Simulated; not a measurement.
Bh+, configuration [Rn] 5f14 6d4 7s2.

All-electron calculation, scalar-relativistic Kohn-Sham, exchange-only r2SCAN, spin-polarised, spherical densities, finite nucleus; open shells are filled with parallel spins first (spin-orbit coupling, left out, can overturn this in heavy ions); meta-GGA in the generalised Kohn-Sham scheme; Fermi nuclear charge, rms radius 5.97 fm (estimated from 0.836 A^(1/3) + 0.57 fm). Program: a radial shooting solver on a logarithmic mesh with Libxc functionals.

Energy parts (hartree):
total: -41477.8363
kinetic: 52914.7468
electron-nucleus: -108739.5015
Hartree: 14964.6251
exchange: -617.7067

Orbitals (lengths in bohr, moments of r in powers of bohr; <r^-3> diverges for s and p1/2):
| orbital | occ. | eigenvalue (hartree) | <r^4> | <1/r> | <r^-3> |
|---|---|---|---|---|---|
| 1s down | 1 | -6249.123 | 8.311e-08 | 166.9 | - |
| 1s up | 1 | -6249.123 | 8.311e-08 | 166.9 | - |
| 2s up | 1 | -1245.952 | 0.00001044 | 39.44 | - |
| 2s down | 1 | -1245.946 | 0.00001044 | 39.44 | - |
| 2p up | 3 | -965.5811 | 0.00001162 | 29.47 | 93310 |
| 2p down | 3 | -965.5762 | 0.00001162 | 29.47 | 93310 |
| 3s up | 1 | -330.3241 | 0.0003685 | 14.23 | - |
| 3s down | 1 | -330.3239 | 0.0003685 | 14.23 | - |
| 3p up | 3 | -254.7724 | 0.0005121 | 11.51 | 24110 |
| 3p down | 3 | -254.7721 | 0.0005121 | 11.51 | 24110 |
| 3d up | 5 | -204.1674 | 0.0004085 | 10.43 | 2256 |
| 3d down | 5 | -204.1647 | 0.0004085 | 10.43 | 2256 |
| 4s up | 1 | -92.25408 | 0.006952 | 6.227 | - |
| 4s down | 1 | -92.25087 | 0.006953 | 6.227 | - |
| 4p up | 3 | -67.69519 | 0.01072 | 5.201 | 6862 |
| 4p down | 3 | -67.69298 | 0.01072 | 5.201 | 6861 |
| 4d up | 5 | -48.31555 | 0.01310 | 4.666 | 601.9 |
| 4d down | 5 | -48.31234 | 0.01310 | 4.666 | 601.8 |
| 4f up | 7 | -29.66110 | 0.01243 | 4.312 | 140.3 |
| 4f down | 7 | -29.65784 | 0.01243 | 4.312 | 140.3 |
| 5s up | 1 | -22.90202 | 0.1072 | 2.905 | - |
| 5s down | 1 | -22.89144 | 0.1073 | 2.905 | - |
| 5p up | 3 | -14.92039 | 0.1883 | 2.423 | 1851 |
| 5p down | 3 | -14.91223 | 0.1885 | 2.423 | 1849 |
| 5d up | 5 | -8.01949 | 0.3394 | 2.060 | 141.3 |
| 5d down | 5 | -8.01295 | 0.3381 | 2.060 | 141.2 |
| 6s up | 1 | -3.97392 | 2.264 | 1.272 | - |
| 6s down | 1 | -3.93033 | 2.151 | 1.286 | - |
| 6p up | 3 | -2.00038 | 6.068 | 0.9707 | 313.5 |
| 6p down | 3 | -1.89689 | 5.641 | 0.9925 | 332.2 |
| 5f up | 7 | -1.66778 | 1.239 | 1.572 | 21.48 |
| 5f down | 7 | -1.64722 | 1.151 | 1.583 | 21.75 |
| 7s up | 1 | -0.56660 | 90.88 | 0.4812 | - |
| 6d up | 4 | -0.49638 | 38.88 | 0.6304 | 11.99 |
| 7s down | 1 | -0.45885 | 131.4 | 0.4375 | - |
| 6d down | 0 | -0.35344 | 54.15 | 0.6152 | 11.73 |

The highest occupied level is 7s down at -12.486 eV. Spin moment in Bohr magnetons: 4. For comparison, the ionisation energy in NIST's Atomic Spectra Database is 17.5 eV (semi-empirical). In exact Kohn-Sham theory the highest level is minus the ionisation energy, but local and semilocal functionals leave it too shallow, through self-interaction and a potential that decays too fast; potentials with the right tail come closer. The density falls to 0.001 e/bohr^3 at r = 4.40 bohr. The electron density at the nucleus is 2.566e+07 e/bohr^3 (large components only). The spin density at the nucleus is 74.9 e/bohr^3 (1s 1.2, 2s -11.0, 3s 6.0, 4s 11.0, 5s 1.3, 6s -203.8, 7s 270.2). Summed over all electrons, <r^2> = 72.50 bohr^2, which gives a Langevin (diamagnetic) susceptibility term of -57.4 x 10^-6 cm^3/mol.

Timing: the run behind this needed 0.33 s of wall time on one thread (processor not recorded).
